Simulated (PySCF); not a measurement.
Isomers of CH6N2Si. Gas-phase values, no solvent. One relaxed conformer stands for each flexible species; it need not be the lowest. Strings in code marks are SMILES.

The T1 excitation (TDA) from two functionals at the same geometries (PBE0-D4/def2-TZVP), both in PySCF: PBE-D3(BJ)/def2-TZVP and PBE0-D4/def2-TZVP. Excitations are Tamm–Dancoff values on a coarser integration grid. The basis has no diffuse functions, so Rydberg states are missing or too high.

```tsv
species	PBE-D3(BJ)/def2-TZVP (eV)
`N/C=[SiH]\N`	1.66
`N[SiH2]N=C`	3.29
`C1N[SiH2]N1`	4.18
```

Problem. What does PBE0-D4/def2-TZVP give for each?

Solution. 
- `N/C=[SiH]\N`: 1.45
- `N[SiH2]N=C`: 3.44
- `C1N[SiH2]N1`: 4.83
Over these rows, drawn at random from the members with no instability flagged (it was tested for open shells, ions and some series alone), PBE minus PBE0-D4: mean -0.19 eV, from -0.64 eV to +0.21 eV.
